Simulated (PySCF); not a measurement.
# 19F chemical shifts

Theoretical values (PySCF 2.14): structure optimised with GFN2-xTB, shielding tensors at PBE0/pcSseg-1 (GIAO). Rapidly exchanging positions averaged, in vacuum, a single conformation, no relativistic terms.

Shieldings were converted by a linear fit to measured shifts: 19F: δ = 146.13 − 0.903σ +14.6 on sp3 carbon (rms 6.0 ppm, 223 shifts, 7.0 ppm with the 5 outliers that the fit left out vs CFCl3, solution or neat liquid). A few per cent of atoms miss by over 2 rms, more outside the fitted compound classes.

Problem. Give the 19F shifts of `O=S1(=O)OCC[C@@H]1C(F)=C(F)F`, `C=CC[P@@](=O)(O)C(F)=C(F)F`, `CSC1=C(F)C1`, `C=C[C@@](F)(Cl)C(C)=S`.

Solution. 
| compound | environment | δ (ppm) |
| --- | --- | --- |
| [O:1]=[S:2]1(=[O:3])[O:4][CH2:5][CH2:6][C@@H:7]1[C:8]([F:9])=[C:10]([F:11])[F:12] | F11: vinylic fluorine | -94.1 |
| [O:1]=[S:2]1(=[O:3])[O:4][CH2:5][CH2:6][C@@H:7]1[C:8]([F:9])=[C:10]([F:11])[F:12] | F12: vinylic fluorine | -114.4 |
| [O:1]=[S:2]1(=[O:3])[O:4][CH2:5][CH2:6][C@@H:7]1[C:8]([F:9])=[C:10]([F:11])[F:12] | F9: vinylic fluorine | -187.1 |
| [CH2:1]=[CH:2][CH2:3][P@@:4](=[O:5])([OH:6])[C:7]([F:8])=[C:9]([F:10])[F:11] | F10: vinylic fluorine | -87.2 |
| [CH2:1]=[CH:2][CH2:3][P@@:4](=[O:5])([OH:6])[C:7]([F:8])=[C:9]([F:10])[F:11] | F11: vinylic fluorine | -109.6 |
| [CH2:1]=[CH:2][CH2:3][P@@:4](=[O:5])([OH:6])[C:7]([F:8])=[C:9]([F:10])[F:11] | F8: vinylic fluorine | -203.1 |
| CSC1=C(F)C1 | vinylic fluorine | -160.8 |
| C=C[C@@](F)(Cl)C(C)=S | fluorine on an sp3 carbon | -130.5 |

Timing: 4 timed runs behind this (PBE0/pcSseg-1 NMR shielding; inputs of 11 to 17 atoms) needed 24 to 98 s of wall time each, on one thread of various Arm Neoverse and Intel Xeon processors (where recorded). Some hosts were shared with other jobs.
